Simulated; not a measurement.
The gradient vanishes at this geometry of GaHF (point group Cs).

```xyz
3

Ga     0.0519     0.0000    -0.6009
H      1.3833     0.0000     0.2829
F     -1.4352     0.0000     0.3180
```
Charge 0, spin multiplicity 2.

Is this stationary point a minimum or a saddle point for Hartree-Fock/def2-TZVP, unrestricted as run? Give the evidence from the Hessian.

Minimum. Modes (cm⁻¹): 593, 696, 1855. At this point <S²> = 0.76.
